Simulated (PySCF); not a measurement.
Several orderings of computed values.

Species are written as SMILES; each is one conformer at its optimised geometry, gas phase, non-relativistic unless stated. Electronic properties by PySCF.

Dipoles, sizes and rotational constants follow the conformer. The torsions of the flexible species, by atom-mapped SMILES:
- `[CH3:1][CH:2]([CH3:3])[O:4][Si:5]([OH:6])([OH:7])[C:8]#[C:9][SiH3:10]`: C1–C2–O4–Si5 69°, C2–O4–Si5–O6 165°, H–O6–Si5–O4 42°, H–O7–Si5–O4 160°
- `[SiH3:1][c:2]1[cH:3][n:4][cH:5][p:6][c:7]1[CH:8]1[CH2:9][CH2:10]1`: P6–C7–C8–C9 -36°
- `[CH3:1][C@@H:2]1[C@@H:3]([CH3:4])[CH2:5][C@H:6]1[C:7](=[O:8])[F:9]`: C5–C6–C7–O8 14°
- `[CH3:1][CH2:2][O:3][CH2:4][O:5][Si@@H:6]([SiH3:7])[C:8]#[N:9]`: C1–C2–O3–C4 -83°, C2–O3–C4–O5 -80°, O3–C4–O5–Si6 -25°, C4–O5–Si6–Si7 -20°
- `[CH:1]#[C:2][Si@@:3]([CH3:4])([CH2:5][SiH3:6])[CH2:7][SiH2:8][F:9]`: C2–Si3–C5–Si6 180°, C2–Si3–C7–Si8 -60°, Si3–C7–Si8–F9 -61°
- `[CH2:1]=[CH:2][CH2:3][CH2:4][Si:5]1([F:6])[CH2:7][SiH2:8][CH2:9]1`: C1–C2–C3–C4 -120°, C2–C3–C4–Si5 -177°, C3–C4–Si5–F6 59°
- `[CH3:1][CH2:2][CH2:3][C:4]1([O-:5])[CH2:6][CH2:7]1`: C1–C2–C3–C4 172°, C2–C3–C4–O5 -58°
- `[CH3:1][N:2](/[CH:3]=[CH:4]\[F:5])[CH:6]1[CH2:7][CH2:8][CH2:9]1`: C1–N2–C3–C4 -1°, C1–N2–C6–C7 -53°

The conformers of `[SiH3]C[C@@H]1COCC[SiH2]1` and `C=C[Si@@H](OC)[SiH2]C(N)=O` aren't listed.

Question: Rank by dipole moment, highest first (PBE0/pcSseg-1 at GFN2-xTB geometries).
A. `CCOCO[Si@@H]([SiH3])C#N`
B. `C#C[Si@@](C)(C[SiH3])C[SiH2]F`
C. `C[C@@H]1[C@@H](C)C[C@H]1C(=O)F`
D. `C=CCC[Si]1(F)C[SiH2]C1`
E. `[SiH3]c1cncpc1C1CC1`
F. `CC(C)O[Si](O)(O)C#C[SiH3]`

Answer: C (3.46 D), A (3.29 D), E (2.50 D), B (1.94 D), D (1.63 D), F (0.87 D).

Question: Give the two extremes of that set in atomic units.

Answer: `CC(C)O[Si](O)(O)C#C[SiH3]`: 0.34 au; `C[C@@H]1[C@@H](C)C[C@H]1C(=O)F`: 1.36 au.

Question: Rank by smallest rotational constant, lowest first (GFN2-xTB).
A. `CC(C)O[Si](O)(O)C#C[SiH3]`
B. `CN(/C=C\F)C1CCC1`
C. `C=CCC[Si]1(F)C[SiH2]C1`
D. `C[C@@H]1[C@@H](C)C[C@H]1C(=O)F`
E. `CCCC1([O-])CC1`
F. `[SiH3]C1=CN=CP=C1C1CC1`

Answer: A (0.407 GHz), C (0.477 GHz), F (0.573 GHz), B (0.762 GHz), D (0.933 GHz), E (1.384 GHz).

Question: Rank by HOMO energy, highest first (PBE0/pcSseg-1 at GFN2-xTB geometries).
A. `C([C@H]1[SiH2]CCOC1)[SiH3]`
B. `C=CCC[Si]1(F)C[SiH2]C1`
C. `N(C)(/C=C\F)C1CCC1`
D. `[SiH3]C1=CN=CP=C1C1CC1`
E. `CCOCO[Si@@H]([SiH3])C#N`
F. `C=C[Si@@H](OC)[SiH2]C(N)=O`
G. `C[C@@H]1[C@@H](C)C[C@H]1C(=O)F`

Answer: C (-5.24 eV), F (-6.86 eV), D (-7.03 eV), A (-7.24 eV), B (-7.43 eV), E (-8.33 eV), G (-8.63 eV).

Question: By how much do the two ends of that ranking differ?

Answer: By 3.39 eV, between `CN(/C=C\F)C1CCC1` and `C[C@@H]1[C@@H](C)C[C@H]1C(=O)F`.

Question: Rank by HOMO–LUMO gap, lowest first (PBE0/pcSseg-1 at GFN2-xTB geometries).
A. `c1(pcncc1[SiH3])C1CC1`
B. `[SiH3]C[C@@H]1COCC[SiH2]1`
C. `C(=O)(F)[C@H]1[C@H](C)[C@@H](C)C1`
D. `O([Si@@H]([SiH2]C(=O)N)C=C)C`
E. `CC(C)O[Si](O)(O)C#C[SiH3]`

Answer: A (5.18 eV), D (6.12 eV), E (7.60 eV), B (7.80 eV), C (8.29 eV).

Run times: 10 timed runs behind this (PBE0/pcSseg-1 NMR shielding; inputs of 18 to 22 atoms) took 23 s to 3.9 min of wall time each (median 2 min), on one thread of various AMD EPYC, Arm Neoverse and Intel Xeon processors (where recorded). Some hosts were shared with other jobs.
